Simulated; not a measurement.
Species: Ac II. Configuration: [Rn] 7s2.

All-electron calculation, scalar-relativistic Kohn-Sham, BLYP, spin-polarised, spherical densities, finite nucleus; Fermi nuclear charge, rms radius 5.6697 fm. Program: a radial shooting solver on a logarithmic mesh with Libxc functionals.

Energy parts (eV):
| part | energy |
|---|---|
| total | -699128.30 |
| kinetic | 810703.56 |
| electron-nucleus | -1759247.71 |
| Hartree | 261541.10 |
| exchange-correlation | -12125.24 |

Orbitals (lengths in bohr, moments of r in powers of bohr; r(90%) holds 90 % of the orbital's charge):
orbital  occ.  eigenvalue (eV)  r(90%)
1s          2        -107005.6  0.0264
2s          2        -19762.46  0.0939
2p          6        -16607.80  0.0909
3s          2        -4933.403   0.228
3p          6        -4049.443   0.238
3d         10        -3240.464   0.223
4s          2        -1230.630   0.483
4p          6        -941.3540   0.524
4d         10        -636.0834   0.559
4f         14        -307.6282   0.590
5s          2        -269.3395    1.01
5p          6        -181.9678    1.15
5d         10         -86.9672    1.40
6s          2         -47.3927    2.27
6p          6         -26.7890    2.82
6d          0          -8.0549    4.72
7s          2          -9.1432    5.63
7p          0          -5.4329    7.40

The highest occupied level is 7s at -9.143 eV. The density falls to 0.001 e/bohr^3 at r = 5.14 bohr.

Cost: the run behind this needed 0.32 s of wall time on one thread (processor not recorded).
